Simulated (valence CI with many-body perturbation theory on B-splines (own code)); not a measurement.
## Level structure of Ts⁸⁶⁺

Method: valence CI with perturbative core correlation (CI+MBPT): three valence electrons over a frozen Dirac-Fock core [Ar] 3d10, radial functions for each j: 11 s, 11 p, 9 d, 7 f, 5 g, 2 h, 1 i, with the one-electron correlation potential Σ1, the two-electron term Σ2, the three-electron term Σ3, Breit, model QED; selected CI, second order for the rest (own B-spline code, finite nucleus).

The last digits are not significant, and no measured levels were compared; by estimate large intervals hold to a few tenths of a per cent, small ones and those within an open d or f shell to about a per cent. The list stops below the first excitations out of the core. The start configuration was taken from a lighter ion of the sequence.

Levels 46 to 63 of 63, with energies above the lowest level, (4s^2 4p1/2) J=1/2. "Leading %" is the weight of the configuration and term that name the level; weights of strongly mixed levels are sums over their largest components and can fall short. In the jj column 3d3/2^4 stands for four electrons in 3d with j = 3/2. Lifetimes count E1, E2, E3, M1 and M2 decay at the calculated energies, and are blank where another channel may lead or the interval is too uncertain; long ones can be off by a factor of two.

```csv
No.,Configuration,Term,J,E (Ry),Leading %,Second component,Lifetime,g,Leading jj
46,4s4p4d,⁴F°,9/2,238.01,100,,65.0 ps,1.317,4s 4p3/2 4d5/2 (100 %)
47,4p²4d,²F,5/2,239.53,47,41 % 4p²4d ⁴F,30.4 fs,0.950,4p1/2 4p3/2 4d3/2 (97 %)
48,4s4p4d,²D°,5/2,239.53,45,40 % 4s4p4d ⁴P°,82.5 fs,1.347,4s 4p3/2 4d5/2 (100 %)
49,4p²4d,⁴F,3/2,239.87,42,25 % 4p²4d ⁴D,22.7 fs,0.886,4p1/2 4p3/2 4d3/2 (100 %)
50,4p²4d,⁴D,1/2,239.93,80,16 % 4p²4d ²P,22.5 fs,0.169,4p1/2 4p3/2 4d3/2 (100 %)
51,4s4p4d,²F°,7/2,240.18,49,37 % 4s4p4d ⁴D°,113 fs,1.247,4s 4p3/2 4d5/2 (99 %)
52,4s4p4d,²D°,3/2,240.41,46,34 % 4s4p4d ²P°,103 fs,1.116,4s 4p3/2 4d5/2 (99 %)
53,4p²4d,²G,7/2,240.44,57,25 % 4p²4d ²F,23.1 fs,1.000,4p1/2 4p3/2 4d3/2 (99 %)
54,4s4p4d,²F°,7/2,241.20,62,29 % 4s4p4d ⁴D°,18.3 fs,1.219,4s 4p3/2 4d5/2 (100 %)
55,4s4p4d,²P°,1/2,241.89,82,9 % 4s4p4d ⁴D°,212 fs,0.753,4s 4p3/2 4d5/2 (99 %)
56,4p²4d,²D,3/2,242.26,41,27 % 4p²4d ²P,9.72 fs,1.152,4p1/2 4p3/2 4d3/2 (97 %)
57,4p²4d,²D,5/2,242.37,37,18 % 4p²4d ²F,10.4 fs,1.126,4p1/2 4p3/2 4d3/2 (97 %)
58,4s4p4d,²P°,3/2,242.38,72,12 % 4s4p4d ⁴P°,17.8 fs,1.305,4s 4p3/2 4d5/2 (100 %)
59,4p²4d,²P,1/2,242.51,38,33 % 4p²4d ⁴P,11.1 fs,1.676,4p1/2 4p3/2 4d3/2 (96 %)
60,4s4p4d,²D°,5/2,242.77,60,23 % 4s4p4d ²F°,18.1 fs,1.112,4s 4p3/2 4d5/2 (99 %)
61,4s4d²,⁴F,3/2,247.75,71,24 % 4s4d² ²D,9.06 fs,0.529,4s 4d3/2^2 (97 %)
62,4s4d²,⁴F,5/2,248.71,35,29 % 4s4d² ²F,7.91 fs,1.036,4s 4d3/2^2 (94 %)
63,4s4d²,⁴P,1/2,249.67,46,35 % 4s4d² ²S,8.40 fs,2.069,4s 4d3/2^2 (96 %)
```

Run time: the run behind this took 78 s of wall time on one thread of Intel Xeon 6975P-C (Granite Rapids). The host was shared with other jobs, which can slow a run.
